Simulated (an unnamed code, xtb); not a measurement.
One start, two levels: C4H11Ge (intended: SMILES CC(C)[CH][GeH3]), torsions set: C1-C2-C4-Ge5 = 120 deg, C1-C2-C3-H10 = 120 deg.

```xyz
16

C      0.9374    -1.5876    -0.7175
C      0.8427    -0.1235    -0.2270
C      0.6077    -0.0850     1.2905
C     -0.2521     0.5957    -0.9234
Ge    -1.7529     1.3895    -0.0570
H      0.8661    -2.2803     0.1177
H      0.1355    -1.8139    -1.4161
H      1.8817    -1.7596    -1.2246
H      1.7899     0.3862    -0.4328
H      1.4194     0.4460     1.7836
H      0.5644    -1.0967     1.6899
H     -0.3293     0.4180     1.5134
H     -0.1653     0.6441    -2.0003
H     -2.8946     1.5453    -1.0076
H     -1.4623     2.7562     0.4987
H     -2.1884     0.5657     1.1127
```
Charge 0, spin multiplicity 2.

With GFN2-xTB in xtb the first stationary point (minimum) lies 10.6 kcal/mol below the start; the intended bonds are there; point group C1.

What does B3LYP (VWN5)/def2-TZVP, unrestricted (unnamed code) give from the same start?

The same connectivity: the first stationary point (minimum) lies 14.6 kcal/mol below the start; the intended bonds are there; point group C1.
Distances (Å): C1–C2 1.538, C1–H6 1.093, C1–H7 1.093, C1–H8 1.092, C2–C3 1.534, C2–C4 1.499, C2–H9 1.104, C3–H10 1.092, C3–H11 1.093, C3–H12 1.092, C4–Ge5 1.938, C4–H13 1.087, Ge5–H14 1.540, Ge5–H15 1.547 (the first ones only); angles (°): C2–C1–H6 110.9, C2–C1–H7 110.7, C2–C1–H8 111.2, H6–C1–H7 108.0, H6–C1–H8 108.0, H7–C1–H8 107.9, C1–C2–C3 111.0, C1–C2–C4 111.3, C1–C2–H9 106.6, C3–C2–C4 113.8, C3–C2–H9 106.9, C4–C2–H9 106.8, C2–C3–H10 110.7, C2–C3–H11 110.9 (the first ones only). GFN2-xTB: This xTB method has no spin polarisation; the multiplicity only sets the occupations.
B3LYP (VWN5): Another start of this set ends 0.62 kcal/mol lower at this level (same bonds; that end against this one: another conformation, C–C–C–Ge torsions 117/120° against 24/151°; Cs).
B3LYP (VWN5): <S²> = 0.75. Bonds are judged by distance (1.2 times the sum of covalent radii, 1.32 for bridging hydrogen, 1.5 where pieces are held stiffly; atoms across a flat four-ring of two O, N, S or halogen bridges, and doubly bridged s-block atoms, are not joined).
